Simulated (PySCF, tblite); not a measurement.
Isomers of C5H5NO2Si. Computed values, GFN2-xTB/tblite, gas phase, harmonic and unscaled. Errors from tens to a few hundred cm⁻¹ against measured bands are possible. Modes of hydrogen on silicon can be 10 to 20 % off. One conformer each.

Electronic energies: PBE0/pcSseg-1 single points on the GFN2-xTB geometries (PySCF, gas phase).

```json
{"SMILES": "N#C/C=C\\C(=O)[SiH2]C=O", "electronic energy, lowest = 0 (kcal/mol)": "51.8"}
{"SMILES": "N#C[SiH2]C1=CCOC1=O", "electronic energy, lowest = 0 (kcal/mol)": "0.0"}
{"SMILES": "C#C/C=C(\\C#N)O[SiH2]O", "electronic energy, lowest = 0 (kcal/mol)": "24.0"}
{"SMILES": "N#C[Si@H]1C=C(OC=O)C1", "electronic energy, lowest = 0 (kcal/mol)": "18.8"}
```

Question: How do GFN2-xTB zero-point energies change the relative energies?

Answer: 
| SMILES | ZPE (kcal/mol) | of it from modes above 1550 cm⁻¹ | electronic (kcal/mol) | with ZPE, lowest = 0 (kcal/mol) | lowest mode (cm⁻¹) | rings |
| --- | --- | --- | --- | --- | --- | --- |
| N#C[SiH2]C1=CCOC1=O | 54.5 | 27.7 | 0.0 | 0.0 | 28 | 1 |
| N#C[Si@H]1C=C(OC=O)C1 | 55.3 | 28.6 | 18.8 | 19.6 | 35 | 1 |
| C#C/C=C(\C#N)O[SiH2]O | 52.1 | 30.0 | 24.0 | 21.6 | 39 | 0 |
| N#C/C=C\C(=O)[SiH2]C=O | 51.8 | 29.8 | 51.8 | 49.2 | 21 | 0 |

The zero-point energies span 3.5 kcal/mol, from `N#C/C=C\C(=O)[SiH2]C=O` to `N#C[Si@H]1C=C(OC=O)C1`. The order is unchanged.

Question: And how do the electronic energies of GFN2-xTB itself compare?

Answer: `N#C[SiH2]C1=CCOC1=O` 22.0; `N#C[Si@H]1C=C(OC=O)C1` 53.9; `C#C/C=C(\C#N)O[SiH2]O` 0.0; `N#C/C=C\C(=O)[SiH2]C=O` 76.6 kcal/mol, lowest = 0. Against the energies above, taken from the same isomer `N#C[SiH2]C1=CCOC1=O`, the largest difference is 46.0 kcal/mol.

Question: What do entropy and thermal enthalpy add at 298.15 K and 1 bar (rigid rotor, harmonic oscillator, one conformer each)?

Answer: 
```json
{"SMILES": "N#C[SiH2]C1=CCOC1=O", "point group": "Cs", "symmetry number": "1", "S (cal/(mol K))": "97.6", "H − H(0) (kcal/mol)": "6.54", "ZPE + H − H(0) − TS (kcal/mol)": "31.9"}
{"SMILES": "N#C[Si@H]1C=C(OC=O)C1", "point group": "C1", "symmetry number": "1", "S (cal/(mol K))": "98.5", "H − H(0) (kcal/mol)": "6.69", "ZPE + H − H(0) − TS (kcal/mol)": "32.6"}
{"SMILES": "C#C/C=C(\\C#N)O[SiH2]O", "point group": "C1", "symmetry number": "1", "S (cal/(mol K))": "105.6", "H − H(0) (kcal/mol)": "7.66", "ZPE + H − H(0) − TS (kcal/mol)": "28.3"}
```

Not tabulated: `N#C/C=C\C(=O)[SiH2]C=O` (lowest mode only 21 cm⁻¹).

Wall times with 14 atoms in the input: PBE0/pcSseg-1 NMR shielding in PySCF (4 runs), 20 to 37 s each. They ran on one thread of various Arm Neoverse and Intel Xeon processors. Each time covers all that its run computed. The hosts were shared with other jobs.
